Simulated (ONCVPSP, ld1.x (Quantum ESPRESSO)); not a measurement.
**Hardness and transferability of assorted potentials**

Generated with ld1.x 7.5 (TM, RRKJ, ultrasoft, PAW), atompaw 4.2 or ONCVPSP 4.0.1. The cutoff is in Ry: for ld1.x and atompaw files where the sum of valence levels is converged to 10 mRy in a Bessel basis, for ONCV files where the hardest occupied wave has 1 mHa per electron of residual kinetic energy. The error is the largest all-electron minus pseudo excitation energy over each file’s own test configurations (ionisations up to +4, promotions, holes and added fractions of an electron), all of which were solved. The labels leave out finer settings (local radius, basis sizes, second energies), which also bear on the numbers. Spin-polarised tests are not counted. The rows are a selection from randomly drawn settings: files with unsolved tests, undetermined cutoffs or missed reference levels are left out.

A true bound ghost makes a file unfit for plane-wave use even where its test errors are small: the radial tests pick states by their node count and pass the ghost by.

| element | potential | cutoff (Ry) | largest error (meV) | bound ghosts |
| --- | --- | --- | --- | --- |
| K | ONCV, BLYP, scalar-relativistic, rc 1.25/2.10/2.30/1.85 (spdf), local smoothed, core correction no, reference 3s2 3p6, qcut 4.7/7.1/3.8/6.2, projectors 1/1/3/2 | 136 | +28 | none |
| Mn | ONCV, PBE, scalar-relativistic, rc 1.30/1.25/1.60 (spd), local smoothed, core correction yes, reference 3s2 3p6 3d5.5 4s1.5, qcut 9.1/10.7/8.4, projectors 2/2/2 | 68 | +13 | none |
| Zr | ONCV, LDA (Perdew-Zunger), scalar-relativistic, rc 1.70/1.45/1.95/1.80 (spdf), local smoothed, core correction yes, reference 4s2 4p6 4d2 5s1, qcut 6.9/6/4.9/5.5, projectors 2/2/2/2 | 36 | +4.5 | none |
| Mo | TM, Wu–Cohen, scalar-relativistic, rc 2.50/3.90/1.75/2.95 (spdf), local s, core correction yes, reference 4d5 5s0 5p0 | 40 | -764 | none |
| I | ONCV, PBE, scalar-relativistic, rc 1.50/1.50/1.85 (spd), local s, core correction yes, reference 5s2 5p5, qcut 3.3/5.9/5.9, projectors 0/1/2 | 182 | -14 | d |
| Ba | ONCV, PBEsol, scalar-relativistic, rc 3.10/2.90/3.20 (spd), local p, core correction yes, reference 5s2 5p6 6s2, qcut 4.4/4/3.6, projectors 2/0/2 | 12 | -88 | none |
| Hg | ONCV, PW91, fully relativistic, rc 1.75/1.50/2.10/2.05 (spdf), local smoothed, core correction no, reference 5s2 5p6 5d10 6s2, qcut 5.6/11.1/7.8/5.3, projectors 2/2/2/2 | 73 | -8.7 | none |
| Am | ONCV, Wu-Cohen, fully relativistic, rc 1.95/2.50/4.00 (spd), local smoothed, core correction no, reference 6s2 6p6 6d1, qcut 5.3/6.4/4.2, projectors 2/3/3 | 24 | +76 | none |

**Question.** Fill in the row for F: ONCV, PBE, scalar-relativistic, rc 0.85/1.05/1.10 (spd), local smoothed, core correction no, reference 2s2 2p4, qcut 8.2/12.8/8.8, projectors 2/1/2.

**Answer.** cutoff 166 Ry, largest error +182 meV, bound ghosts: none.

Run times: 9 timed runs behind this took 2.2 to 16 s of wall time each (median 3.8 s), on one thread (processor not recorded).
